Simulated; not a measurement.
Values are calculated unless marked as measured or tabulated.
All-electron atom: Og in [Rn] 5f14 6d9 7s2 7p6 7d1 (a chosen configuration; the ground configuration is not known).

Level of theory: Dirac Kohn-Sham, RPBE, spin-unpolarised, spherical densities, finite nucleus; open shells fill j = l - 1/2 first; Fermi nuclear charge, rms radius 6.14 fm (estimated from 0.836 A^(1/3) + 0.57 fm) (a radial shooting solver on a logarithmic mesh with Libxc functionals).

Energy parts (eV):
total: -1492345.12
kinetic: 2281006.16
electron-nucleus: -4270560.41
Hartree: 518616.62
exchange-correlation: -21407.50

Orbitals (lengths in bohr, moments of r in powers of bohr; <r^-3> diverges for s and p1/2; r(90%) holds 90 % of the orbital's charge):
orbital  occ.  eigenvalue (eV)  r(90%)   <1/r>       <r>  <r^-3>  small-component weight
1s1/2       2        -221568.4  0.0171   214.9  0.008826       -                2.36e-01
2s1/2       2        -46283.13  0.0590   58.90   0.03612       -                5.92e-02
2p1/2       2        -45397.12  0.0489   60.82   0.02738       -                6.05e-02
2p3/2       4        -30623.27  0.0685   30.64   0.04195   91130                4.34e-02
3s1/2       2        -12575.29   0.145   20.23   0.09677       -                2.09e-02
3p1/2       2        -12081.50   0.137   20.58   0.08867       -                2.11e-02
3p3/2       4        -8475.450   0.172   12.58    0.1147   25450                1.60e-02
3d3/2       4        -7642.917   0.152   12.47   0.09740    4629                1.60e-02
3d5/2       6        -7073.257   0.161   11.44    0.1042    2923                1.50e-02
4s1/2       2        -3707.775   0.299   8.507    0.2079       -                8.25e-03
4p1/2       2        -3451.672   0.295   8.520    0.2025       -                8.24e-03
4p3/2       4        -2405.780   0.359   5.822    0.2492    7658                6.28e-03
4d3/2       4        -1995.538   0.354   5.654    0.2400    1377                6.04e-03
4d5/2       6        -1837.703   0.370   5.282    0.2518   834.5                5.67e-03
4f5/2       6        -1301.856   0.350   5.076    0.2306   230.9                5.30e-03
4f7/2       8        -1254.623   0.357   4.938    0.2361   206.6                5.15e-03
5s1/2       2        -1030.451   0.574   3.932    0.4078       -                3.23e-03
5p1/2       2        -910.4909   0.583   3.859    0.4112       -                3.14e-03
5p3/2       4        -599.3713   0.706   2.818    0.4998    2277                2.33e-03
5d3/2       4        -421.5765   0.750   2.622    0.5220   377.0                2.08e-03
5d5/2       6        -379.4667   0.785   2.469    0.5466   223.7                1.93e-03
5f5/2       6        -166.0055   0.900   2.140    0.6057   49.39                1.51e-03
5f7/2       8        -156.2054   0.921   2.084    0.6197   43.52                1.45e-03
6s1/2       2        -226.8306    1.13   1.803    0.8052       -                1.06e-03
6p1/2       2        -179.5604    1.19   1.706    0.8438       -                9.68e-04
6p3/2       4        -104.7210    1.48   1.268     1.051   520.5                6.47e-04
6d3/2       4         -46.7236    1.80   1.051     1.246   66.05                4.58e-04
6d5/2       5         -39.5423    1.92  0.9826     1.322   37.60                4.09e-04
7s1/2       2         -32.9377    2.50  0.7520     1.765       -                2.40e-04
7p1/2       2         -19.9270    2.89  0.6555     2.004       -                1.84e-04
7p3/2       4          -9.2283    3.96  0.4657     2.712   64.93                9.68e-05
7d3/2       1          -0.6166    12.2  0.1898     7.137   1.364                1.36e-05
7d5/2       0          -0.4911    14.2  0.1597     8.391  0.5570                9.01e-06

The highest occupied level is 7d3/2 at -0.617 eV. Summed over all electrons, <r^2> = 152.2 bohr^2, which gives a Langevin (diamagnetic) susceptibility term of -121 x 10^-6 cm^3/mol. The density falls to 0.001 e/bohr^3 at r = 4.88 bohr.

Timing: the calculation behind this needed 0.22 s of wall time on one thread of Arm Neoverse V2. The host was shared, so the time is rough.
